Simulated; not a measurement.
The structure below was handed to an optimiser as a first guess. Ga(Me)Cl (intended: SMILES [CH3][Ga][Cl]), torsions set: Cl6-Ga1-C2-H3 = -60 deg.

```xyz
6

Ga     0.8689    -0.6114     1.0916
C     -0.0624     0.6093    -0.4772
H     -0.1338    -0.0146    -1.3666
H      0.6241     1.4356    -0.6513
H     -1.0410     0.9729    -0.1762
Cl    -0.2559    -2.3919     1.5796
```
Charge 0, spin multiplicity 2.

Q: Does this structure survive relaxation with B3LYP (VWN5)/def2-TZVP, unrestricted as run, and what comes out?

A: After 6 energy evaluations the energy has fallen by 2.91 kcal/mol and the intended bonds are there. The end point (Cs): minimum. The set torsions now read -58°.

Final geometry:
```xyz
6

Ga     0.8321    -0.5331     1.0166
C     -0.0130     0.5917    -0.4532
H     -0.1115    -0.0527    -1.3278
H      0.5963     1.4633    -0.6785
H     -1.0003     0.8884    -0.0964
Cl    -0.3038    -2.3577     1.5392
```

At the end point <S²> = 0.75. Bonds are judged by distance (1.2 times the sum of covalent radii, 1.32 for bridging hydrogen, 1.5 where pieces are held stiffly; atoms across a flat four-ring of two O, N, S or halogen bridges, and doubly bridged s-block atoms, are not joined).
